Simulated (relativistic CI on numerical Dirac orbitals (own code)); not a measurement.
# What each ingredient does to the levels of No XXI

Base calculation: Dirac-Coulomb-Breit CI, separate exchange-only KLI orbitals for each configuration, a model potential for QED, unscaled Slater integrals.

CI space (outside the closed core [Xe] 4f14): 5d¹⁰5f²6s², 5d¹⁰5f³6s, 5d¹⁰5f6s²6p, 5d¹⁰5f²6s6p, 5d¹⁰5f6s6p², 5d¹⁰5f²6s6d, 5d¹⁰5f6s²5g, 5d⁹5f³6s², 5d¹⁰5f6s²6d, 5d¹⁰6s²6p6d, 5d¹⁰5f³6d, 5d¹⁰5f²6s6f, 5d¹⁰6s²5g6p, 5d¹⁰5f²6p6d, 5d¹⁰5f³5g, 5d¹⁰5f6s²7s, 5d¹⁰5f6s²6f, 5d¹⁰5f²5g6p, 5d¹⁰5f6s6p6f, 5d¹⁰5f6s6d², 5d¹⁰5f6s²7p, 5d⁹5f²6s²6p, 5d¹⁰6s²6p², 5d¹⁰6s6p³, 5d¹⁰6s6p²6d, 5d¹⁰6s²6d², 5d¹⁰6s6p6d², 5d¹⁰6s6d³, 5d¹⁰5f6s6p6d, 5d¹⁰5f6p²6d, 5d¹⁰5f6p6d², 5d¹⁰6s5g6p6d, 5d¹⁰6s²5g², 5d¹⁰6s5g²6p, 5d¹⁰6s5g²6d, 5d¹⁰5f6s5g6p, 5d¹⁰6s5g6p², 5d¹⁰5f5g6p², 5d¹⁰5f5g6p6d, 5d¹⁰6s²6f², 5d¹⁰6s6p6f², 5d¹⁰6s6d6f², 5d¹⁰6s²6p6f, 5d¹⁰6s6p²6f, 5d¹⁰6s6p6d6f. Double excitations out of closed p, d and f shells are left out; levels of such configurations are missing from the list, as are those of other unlisted configurations, and high levels can miss mixing partners. Some configurations lack a partner that the ground configuration has and come out too high, among them 5d¹⁰5f²6s6f, 5d⁹5f²6s²6p.

Variants: (1) QED terms removed; (2) one mean potential for all configurations. Shifts of the energy above 5d¹⁰5f²6s² ³H4, in cm⁻¹, for the lowest level and the first level of each name with at least 55 % of one term (blank where a level changes its place among those of its configuration and J or its character, or is not in the variant):

| Level | Base | Δ(1) | Δ(2) |
| --- | --- | --- | --- |
| 5d¹⁰5f²6s² ³H4 | 0.0 | 0.0 | 0.0 |
| 5d¹⁰5f²6s² ³F2 | 11648.6 | -11.4 | +9.4 |
| 5d¹⁰5f²6s² ³H5 | 28174.2 | -109.0 | -20.4 |
| 5d¹⁰5f²6s² ³F3 | 35346.4 | -111.0 | -13.0 |
| 5d¹⁰5f²6s² ³P0 | 45537.7 | -24.3 | +53.9 |
| 5d¹⁰5f²6s² ³H6 | 48057.3 | -152.5 | -29.7 |
| 5d¹⁰5f²6s² ³P1 | 63167.1 | -107.4 | -6.4 |
| 5d¹⁰5f²6s² ³F4 | 66172.1 | -220.9 | -31.6 |
| 5d¹⁰5f²6s² ¹I6 | 72836.1 | -175.3 | -38.3 |
| 5d¹⁰5f6s²6p ³G3 | 121787.0 | -1024.3 | -91.2 |
| 5d¹⁰5f³6s ⁵I°4 | 123396.9 | +3688.9 | +2429.8 |
| 5d¹⁰5f²6s² ¹S0 | 126021.1 | -217.7 | +82.8 |
| 5d¹⁰5f³6s ⁵I°5 | 132067.4 | +3677.1 | +2423.4 |
| 5d¹⁰5f³6s ⁵F°1 | 147110.1 | +3674.6 | +2396.9 |

At this charge transitions that keep the count of f electrons are usually good to a few per cent. Terms inside the open d or f shell come out 10 to 20 % too wide with unscaled integrals. Levels that differ in their count of f electrons can be misplaced by several ten thousand cm⁻¹, since the correlation energy of f electrons is missing or only estimated; rates across such gaps can be off by orders of magnitude.

Ionisation energy from one configuration of each of the two ions, the ground ones as tabulated or assumed: base 431.423 eV. The NIST ASD value (theoretical) is 448 ± 22 eV.

LS names give the leading component of a level, which can be under half, so a name can repeat, a term be missing and a line seem to break the LS rules.

Timing: 3 timed runs behind this needed 14 to 20 s of wall time each, on one thread of Intel Xeon Platinum 8259CL (Skylake/Cascade Lake). The hosts were shared, so the times are rough.
